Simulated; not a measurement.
Fractional charge and spin in the 7s shell of dubnium: the spin-up occupation runs from 0 to 1 and the spin-down occupation from 0 to 1; the fullest corner is Db, [Rn] 5f14 6d(up 1.5, down 1.5) 7s(up 1, down 1). Method: scalar-relativistic Kohn-Sham, PBE, spin-polarised, spherical densities, finite nucleus; Fermi nuclear charge, rms radius of each element as measured or else 0.836 A^(1/3) + 0.57 fm; computed with a radial shooting solver on a logarithmic mesh with Libxc functionals. Energy (eV) above the fullest corner. The planes named below are the two flat planes that join the four corners, with an edge along up + down = one added electron.

| down \ up | 0 | 0.5 | 1 |
|---|---|---|---|
| 0 | 25.757 | 16.692 | 9.312 |
| 0.5 | 16.692 | 9.498 | 3.906 |
| 1 | 9.312 | 3.906 | 0.000 |

Corners above the fullest one (they belong to Db+ and the next ion): (up 1, down 0) 9.312 eV, (up 0, down 1) 9.312 eV, (up 0, down 0) 25.757 eV. With half an added electron in each spin the energy lies 0.186 eV from the planes, and with half an added electron in spin up alone -0.843 eV. The planes are only a guide here: the flat-plane condition holds for ground states with one frontier orbital, while this shell lies below other occupied shells, so the corners above the fullest one are inner-hole states and not the ground states of those ions.

Time and hardware: 6 timed runs behind this took 0.44 to 0.55 s of wall time each (median 0.51 s), on one thread (processor not recorded).
